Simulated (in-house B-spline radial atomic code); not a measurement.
Inner levels of seaborgium as electrons are removed. A shift is the extra binding of the orbital against the neutral atom ([Rn] 5f14 6d4 7s2). Computed with an all-electron radial atomic-structure program (B-spline basis): non-relativistic Hartree-Fock, average of the configuration, point nuclei.

For ions that NIST doesn't list, the configuration is carried over from the isoelectronic series.

This level leaves out relativity, spin-orbit splitting included, which matters for heavy ions.

| ion | configuration | shift of 4f (eV) | shift of 2p (eV) | shift of 4d (eV) | radius of 4f (bohr) | radius of 2p (bohr) | radius of 4d (bohr) | Σ<r²> (bohr²) | change of density at nucleus (bohr⁻³) |
| --- | --- | --- | --- | --- | --- | --- | --- | --- | --- |
| Sg22+ | [Xe] 4f14 5d10 5f4 6s2 | 525.89 | 536.45 | 524.92 | 0.27067 | 0.049979 | 0.2913 | 15.421 | 462.59 |
| Sg23+ | [Xe] 4f14 5d10 5f3 6s2 | 564.55 | 576.54 | 563.43 | 0.27043 | 0.049979 | 0.2911 | 14.715 | 507.31 |
| Sg24+ | [Xe] 4f14 5d10 5f2 6s2 | 604 | 617.54 | 602.71 | 0.27017 | 0.04998 | 0.29089 | 14.037 | 553.27 |
| Sg25+ | [Xe] 4f14 5d10 5f1 6s2 | 644.21 | 659.44 | 642.74 | 0.2699 | 0.049981 | 0.29067 | 13.386 | 600.48 |
| Sg26+ | [Xe] 4f14 5d10 5f1 6s1 | 673.45 | 689.98 | 671.84 | 0.26979 | 0.04998 | 0.29058 | 12.198 | 287.56 |
| Sg27+ | [Xe] 4f14 5d10 5f1 | 703.08 | 720.97 | 701.33 | 0.26967 | 0.04998 | 0.29049 | 11.043 | -38.099 |
| Sg28+ | [Xe] 4f14 5d10 | 745.03 | 764.9 | 743.06 | 0.26936 | 0.04998 | 0.29024 | 10.478 | -9.983 |
| Sg29+ | [Xe] 4f14 5d9 | 789.31 | 813.3 | 786.8 | 0.26902 | 0.049979 | 0.29035 | 9.9783 | 29.087 |
| Sg30+ | [Xe] 4f14 5d8 | 834.13 | 862.44 | 831.07 | 0.26866 | 0.049978 | 0.2901 | 9.4916 | 69.151 |
| Sg31+ | [Xe] 4f14 5d7 | 879.5 | 912.29 | 875.86 | 0.26829 | 0.049976 | 0.28985 | 9.0171 | 110.21 |
| Sg32+ | [Xe] 4f14 5d6 | 925.41 | 962.87 | 921.17 | 0.26791 | 0.049975 | 0.28958 | 8.5542 | 152.3 |
| Sg33+ | [Xe] 4f14 5d5 | 971.86 | 1014.17 | 966.98 | 0.26752 | 0.049973 | 0.28931 | 8.1024 | 195.37 |
| Sg34+ | [Xe] 4f14 5d4 | 1018.83 | 1066.18 | 1013.31 | 0.26712 | 0.049972 | 0.28903 | 7.6615 | 239.44 |

Cost: 14 timed runs behind this took 0.07 to 0.14 s of wall time each (median 0.11 s), on one thread (processor not recorded).
